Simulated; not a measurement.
Computed with an electronic-structure code on PBE0-D4/def2-TZVP structures; ΔE is electronic, products minus reactants. CCSD(T)/CBS adds triple-zeta CCSD(T) − MP2 to the extrapolated MP2 energy (def2 sets, frozen cores). This one scheme is used for every species. Functionals use def2-TZVPP. B3LYP here is the variant with VWN-RPA as its local correlation; programs differ in this. Elements past krypton have def2 core potentials. For Sn outer-core shells are correlated without core-valence functions, which leaves a few kJ/mol of doubt a bond. Each species was taken in one conformer, which may not be the lowest.

`C[BH][AlH][SiH2]C` + `[SnH4]` → `C[SiH2][AlH][SnH3]` + `BC`  (formal exchange of groups at the Al–B bond)

Task: Is it downhill or uphill in electronic energy at CCSD(T)/CBS, and by how much? (Best estimate.)

Result: The calculation gave: Downhill: ΔE = -0.87 eV.

Task: What do these levels give: PBE-D4, B3LYP-D4, ωB97M-V, B2PLYP, PBE0, B3LYP, HF/def2-TZVPP, MP2/def2-TZVPP, CCSD/def2-TZVPP, CCSD(T)/def2-TZVPP, HF/def2-QZVPP, CCSD/CBS(def2)? (Best estimate.)

Result: Computed: PBE-D4 -0.76, B3LYP-D4 -0.81, ωB97M-V -0.80, B2PLYP -0.83, PBE0 -0.79, B3LYP -0.80, HF/def2-TZVPP -0.84, MP2/def2-TZVPP -0.88, CCSD/def2-TZVPP -0.80, CCSD(T)/def2-TZVPP -0.79, HF/def2-QZVPP -0.84, CCSD/CBS(def2) -0.87 eV.

Largest T1 diagnostic among the species: 0.013.

From PBE to PBE0 (25 % exact exchange), in def2-TZVPP and without D4, ΔE moves by −0.03 eV.

Wall-clock times of runs on species here (5 to 15 atoms): PBE-D4/def2-TZVPP single point (4 runs), 0.71 to 4.2 s each; CCSD(T)/def2-TZVPP single point (4 runs), 4.3 s to 22 min each. They ran on 2 to 4 threads of AMD EPYC 7R13 or Arm Neoverse V1 (where recorded). Some hosts were shared, so the times are rough. The program was a development build.
